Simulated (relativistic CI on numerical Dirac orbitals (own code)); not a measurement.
**Slater and spin-orbit integrals, Mc XI**

Method of calculation: Dirac-Coulomb-Breit CI, KLI orbitals optimised for each configuration, model QED (radiative potential, 1s self-energy scaled to tabulated hydrogen-like ionisation energies up to Z = 110 and extrapolated), unscaled Slater integrals (own radial code, finite nucleus).

Slater integrals F^k, G^k are unscaled and averaged over j, outside the closed core [Xe] 4f14 5d10 5f14; ζ comes from projecting the Hamiltonian with its Breit term on Σ l·s of the shell.

- 6s²6p⁶6d⁵: F^2(6d,6d) = 84492, F^4(6d,6d) = 58310, ζ(6d) = 19807 cm⁻¹; <r>(6d) = 1.281, <r^2>(6d) = 1.829 (bohr units).
- 6s²6p⁶6d⁴7s: F^2(6d,6d) = 84679, F^4(6d,6d) = 58436, ζ(6d) = 20107, G^2(6d,7s) = 41157 cm⁻¹; <r>(6d) = 1.277, <r^2>(6d) = 1.819, <r>(7s) = 1.653, <r^2>(7s) = 3.016 (bohr units).
- 6s²6p⁶6d⁴6f: F^2(6d,6d) = 84754, F^4(6d,6d) = 58488, ζ(6d) = 20245, F^2(6d,6f) = 63385, F^4(6d,6f) = 41133, G^1(6d,6f) = 68918, G^3(6d,6f) = 43984, G^5(6d,6f) = 32081, ζ(6f) = 1522.5 cm⁻¹; <r>(6d) = 1.276, <r^2>(6d) = 1.815, <r>(6f) = 1.732, <r^2>(6f) = 3.357 (bohr units).

(1) Give the Racah parameters of the d shell in 6s²6p⁶6d⁵.

Averages of the first 10 configurations, taken without configuration mixing, which lowers the lowest level and can move excited configurations by several eV; other configurations of the list can lie among them:

```tsv
Configuration	Parity	States	Average energy above the lowest level (eV)
6s²6p⁶6d⁵	even	252	13.7
6s²6p⁶6d⁴7s	even	420	32.3
6s²6p⁶6d⁴6f	odd	2940	73.6
6s²6p⁶6d⁴7p	odd	1260	59.8
6s²6p⁶6d³7s7p	odd	1440	78.9
6s²6p⁵6d⁶	odd	1260	98.4
6s²6p⁶6d³6f7s	odd	3360	93.5
6s²6p⁶6d⁴8s	even	420	91.6
6s6p⁶6d⁶	even	420	188.1
6s²6p⁶6d³7s²	even	120	52.4
```

Results:

(1) B = F²/49 − 5F⁴/441 = 1063 cm⁻¹ and C = 35F⁴/441 = 4628 cm⁻¹.

Run time: the run behind this took 3.8 s on one thread of Arm Neoverse N1. The host was shared with other jobs, which can slow a run.
